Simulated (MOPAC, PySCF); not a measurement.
C4H10BrIn, SMILES `C[CH2][In]([Br])[CH2]C` (C–C–In–Br torsion 180°, Br–In–C–C torsion -4°), neutral singlet in the gas phase. 

Cartesian coordinates (Å):
```xyz
16

C     -2.8592    -0.5010    -0.1149
C     -2.1141     0.8159     0.0811
In     0.0564     0.6876     0.1136
Br     1.0766     2.9911     0.4389
C      1.6219    -0.8169    -0.0445
C      3.0374    -0.2524    -0.0299
H     -2.6009    -0.9881    -1.0694
H     -3.9530    -0.3480    -0.1202
H     -2.6426    -1.2259     0.6869
H     -2.3488     1.5433    -0.7150
H     -2.3896     1.3065     1.0305
H      1.4148    -1.3857    -0.9679
H      1.4529    -1.5202     0.7902
H      3.7884    -1.0588    -0.0996
H      3.2148     0.4370    -0.8702
H      3.2449     0.3154     0.8904
```
Charge 0, multiplicity 1.

All levels are single points at this geometry (r2SCAN-D4/def2-SVP); Pople sets use spherical d functions. Orbital energies aren't observables, and empty levels follow the basis.

r2SCAN-D4/def2-TZVP in PySCF gives HOMO (eV) = -6.13.

Question: Estimate the HOMO (eV) from each of these levels: PBE-D3(BJ)/def2-TZVP in PySCF; B3LYP/6-311+G** (LANL2DZ on Br, In) in PySCF; B3LYP/6-31G* (LANL2DZ on In) in PySCF; B3LYP/LANL2DZ in PySCF; BP86/6-31G* (LANL2DZ on In) in PySCF; M06-2X/6-31G* (LANL2DZ on In) in PySCF; PBE/6-31G* (LANL2DZ on In) in PySCF; SVWN5/6-31G* (LANL2DZ on In) in PySCF; AM1 in MOPAC; PM3 in MOPAC; PM6 in MOPAC; PM7 in MOPAC.

Answer: 
| level | HOMO (eV) |
|---|---|
| PBE-D3(BJ)/def2-TZVP in PySCF | -5.90 |
| B3LYP/6-311+G** (LANL2DZ on Br, In) in PySCF | -6.87 |
| B3LYP/6-31G* (LANL2DZ on In) in PySCF | -6.71 |
| B3LYP/LANL2DZ in PySCF | -6.74 |
| BP86/6-31G* (LANL2DZ on In) in PySCF | -5.89 |
| M06-2X/6-31G* (LANL2DZ on In) in PySCF | -8.05 |
| PBE/6-31G* (LANL2DZ on In) in PySCF | -5.78 |
| SVWN5/6-31G* (LANL2DZ on In) in PySCF | -5.85 |
| AM1 in MOPAC | -9.54 |
| PM3 in MOPAC | -10.29 |
| PM6 in MOPAC | -10.01 |
| PM7 in MOPAC | -9.79 |
